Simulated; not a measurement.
A set of 12 reactions (redistribution), with CCSD(T)/CBS values in kJ/mol:

```csv
reaction,ΔE
`FC([SiH3])[SeH]` + `N[CH]([SiH3])[ZnH]` → `NC([SiH3])[SeH]` + `F[CH]([SiH3])[ZnH]`,3.1
`CNBOCF` + `F[SiH2][SiH3]` → `FBOCF` + `CN[SiH2][SiH3]`,58.7
`CB(F)O[SiH3]` + `[CH3][In]([NH2])[Cl]` → `CB(C)F` + `[NH2][In]([Cl])[O][SiH3]`,86.3
`NC(=O)[SiH](F)Cl` + `[SiH2]1[S][GeH2]1` → `NC(=O)[SiH2]Cl` + `F[SiH]1[S][GeH2]1`,6.2
`[CH3][In]([F])[O][SiH3]` + `CO[Si](O)(Cl)Br` → `[F][In]([Cl])[O][SiH3]` + `CO[Si](C)(O)Br`,-11.6
`N[Si](N)(N)O` + `[O]=[W]([OH])([F])=[S]` → `N[Si](N)(N)F` + `[O]=[W]([OH])([OH])=[S]`,-24.9
`F[SiH2]N[Si](F)(Cl)Cl` + `O[SiH](O)S[SiH2]Cl` → `F[Si](Cl)(Cl)S[SiH2]Cl` + `O[SiH](O)N[SiH2]F`,6.3
`B[SiH](B)O` + `O[SiH2][Si](F)(Cl)Cl` → `B[SiH2]B` + `O[SiH](O)[Si](F)(Cl)Cl`,-29.6
`[F][Sn]([F])([Cl])[I]` + `[F][Mg][F]` → `[F][Sn]([F])([F])[I]` + `[F][Mg][Cl]`,17.2
`C[O][Hf]([NH2])([OH])[OH]` + `[SiH3][O][Cd][Br]` → `C[O][Hf]([NH2])([OH])[O][SiH3]` + `[OH][Cd][Br]`,-12.9
`[CH3][Mg-]1[O]C(C(F)(F)F)=CC(C(F)(F)F)=[O+]1` + `[NH2][Ga]([F])[Cl]` → `[CH3][Mg][NH2]` + `FC(F)(F)C1=CC(C(F)(F)F)=[O+][Ga-]([F])([Cl])[O]1`,104.1
`B[CH2][GeH2][F]` + `[CH3][SnH2][Cl]` → `B[CH2][GeH2][Cl]` + `[CH3][SnH2][F]`,21.0
```

Program: an electronic-structure code. Geometries: PBE0-D4/def2-TZVP. ΔE: electronic, gas phase. CCSD(T)/CBS is the MP2 limit (def2-TZVPP, def2-QZVPP) plus CCSD(T) − MP2 in def2-TZVPP, frozen cores. Functionals use def2-TZVPP. B3LYP here is the variant with VWN-RPA as its local correlation; programs differ in this. def2 core potentials past Kr. For Br, Cd, Ga, Ge, Hf, I, In, Mg, Se, Sn, W outer-core shells are correlated without core-valence functions, which leaves a few kJ/mol of doubt a bond. Scalar relativity is left out up to krypton. One conformer a species, not always the lowest.

**Question.** Give the mean, mean absolute and largest difference (level minus CCSD(T)/CBS, kJ/mol) for: PBE-D4, PBE0-D4, B3LYP-D4, ωB97X-V, B2PLYP, PBE, B3LYP, HF/def2-TZVPP, MP2/def2-TZVPP, CCSD/def2-TZVPP, CCSD(T)/def2-TZVPP, HF/def2-QZVPP, MP2/CBS(def2), CCSD/CBS(def2). (An estimate is asked.)

**Answer.** The program gave:
```tsv
level	mean	mean absolute	largest
PBE-D4	-0.7	2.7	5.9
PBE0-D4	-0.6	2.0	-5.0
B3LYP-D4	-0.7	1.9	-5.4
ωB97X-V	-0.9	2.3	-5.7
B2PLYP	0.0	1.5	3.3
PBE	0.2	2.5	5.8
B3LYP	0.6	2.4	5.5
HF/def2-TZVPP	-1.9	7.6	-22.7
MP2/def2-TZVPP	0.6	3.0	-10.6
CCSD/def2-TZVPP	-0.6	3.0	-10.2
CCSD(T)/def2-TZVPP	-0.9	2.6	-13.1
HF/def2-QZVPP	-1.6	7.3	-22.7
MP2/CBS(def2)	1.5	1.8	6.3
CCSD/CBS(def2)	0.3	1.3	2.9
```

The largest T1 diagnostic in the set is 0.023, for `[O]=[W]([OH])([OH])=[S]` (customary mark 0.02).

CCSD(T)/CBS is a level of theory with its own doubt, and the functionals carry their triple-zeta basis error, so these figures describe this set and don't rank the functionals.

Wall times of runs on species here (3 to 19 atoms): PBE-D4/def2-TZVPP single point (48 runs), 0.5 to 14 s each on 2 to 11 threads, plus one NVIDIA H100 GPU for 9 of the runs; wB97X-V/def2-TZVPP single point (48 runs), 1.6 to 27 s each on 2 to 11 threads, plus one NVIDIA H100 GPU for 9 of the runs; MP2/def2-QZVPP single point (44 runs), 3.8 to 33 s each on 2 to 11 threads, plus one NVIDIA H100 GPU for 13 of the runs; PBE0-D4/def2-TZVP vibrational analysis (34 runs), 5.5 s to 11 min each on 2 to 4 threads, plus one NVIDIA H100 GPU for 6 of the runs. They ran on various AMD EPYC, Arm Neoverse and Intel Xeon processors (where recorded). Some hosts and some GPUs were shared, so the times are rough. The program was a development build.
